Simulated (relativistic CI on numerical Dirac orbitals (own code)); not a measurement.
## F⁴⁺ to Ts⁴⁺: a trend down a group

Method of calculation: Dirac-Coulomb-Breit CI, KLI orbitals optimised for each configuration, model QED (radiative potential, 1s self-energy scaled to tabulated hydrogen-like ionisation energies), valence Slater integrals scaled by 0.85 (own radial code, finite nucleus).

Each species is treated in one configuration, given outside its closed core. Radial values are for the open shell of highest l, unscaled and averaged over j; ζ includes the Breit term. Labels give the leading LS character, summed over repeated terms.

```tsv
Ion	Configuration	Its lowest level	LS weight (%)	ζ (cm⁻¹)	Next level	E (cm⁻¹)	g_J	g√(J(J+1))
F⁴⁺	2p	2P°_1/2	100	505.7	2P°_3/2	761	0.665	0.58
Cl⁴⁺	3p	2P°_1/2	100	1005	2P°_3/2	1511	0.666	0.58
Br⁴⁺	4p	2P°_1/2	100	4048	2P°_3/2	6085.6	0.666	0.58
I⁴⁺	5p	2P°_1/2	100	8156	2P°_3/2	12254	0.666	0.58
At⁴⁺	6p	2P°_1/2	100	24460	2P°_3/2	36711	0.666	0.58
Ts⁴⁺	7p	?	?	?	?	?	?	?
```

Question: Fill in the row of Ts⁴⁺.

Answer: Its lowest level 2P°_1/2; LS weight (%) 100; ζ (cm⁻¹) 65330; Next level 2P°_3/2; E (cm⁻¹) 97913; g_J 0.665; g√(J(J+1)) 0.58.

Cost: 6 timed runs behind this needed 0.07 to 0.29 s of wall time each (median 0.12 s), on one thread (processor not recorded).
